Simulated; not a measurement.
Two isomers of C3H4BrF: A = `FC/C=C/Br`, B = `FC1(Br)CC1`.

Calculated with an electronic-structure code (gas phase, PBE0-D4/def2-TZVP geometries, no zero-point term in ΔE). CBS: MP2 limit from def2 TZ/QZ plus the TZ coupled-cluster correction, frozen cores. DFT in def2-TZVPP. B3LYP here is the variant with VWN-RPA as its local correlation; programs differ in this. For Br outer-core shells are correlated without core-valence functions, which leaves a few kJ/mol of doubt a bond. Scalar relativity is left out up to krypton. One conformer a species, not always the lowest.

Q: Which isomer does CCSD(T)/CBS put lower? Give the gap. (Best estimate.)

A: Computed: A, by 32.0 kJ/mol.

Q: Give E(B) − E(A) in kJ/mol with r2SCAN-D4, BLYP-D4, B2PLYP, B3LYP-D4, CCSD(T)/def2-SVP, ωB97M-V, HF/def2-TZVPP. (Estimate.)

A: The calculation gave: r2SCAN-D4 19.4, BLYP-D4 43.9, B2PLYP 35.5, B3LYP-D4 36.9, CCSD(T)/def2-SVP 23.2, ωB97M-V 20.4, HF/def2-TZVPP 45.3. None reverses the order clearly.

Q: Does the order hold for the free energy at 298.15 K (harmonic terms from PBE0-D4)? (Best estimate.)

A: Computed: Yes: G(B) − G(A) = +35.8 kJ/mol, for one conformer each.

Largest T1 diagnostic: 0.010.

From BLYP to BHLYP (50 % exact exchange), in def2-TZVPP and without D4, E(B) − E(A) moves by −12.3 kJ/mol. Leaving LDA and LC-ωPBE aside and taking each functional with its dispersion term where it has one, the values, not all of them listed here, spread over 29.9 kJ/mol, from ωB97X-V to BLYP-D4. LDA lies −21.0 kJ/mol from PBE without D4.

Wall times of runs on species here (9 atoms): BLYP-D4/def2-TZVPP single point (2 runs), 0.7 to 1.7 s each; B3LYP-D4/def2-TZVPP single point (2 runs), 1.5 to 3.7 s each; CCSD(T)/def2-SVP single point (2 runs), 2.5 to 7 s each; CCSD(T)/def2-TZVPP single point (2 runs), 46 s to 2.2 min each. They ran on 4 threads of AMD EPYC 7B13 or AMD EPYC 9R45. The hosts were shared, and the program was a development build.
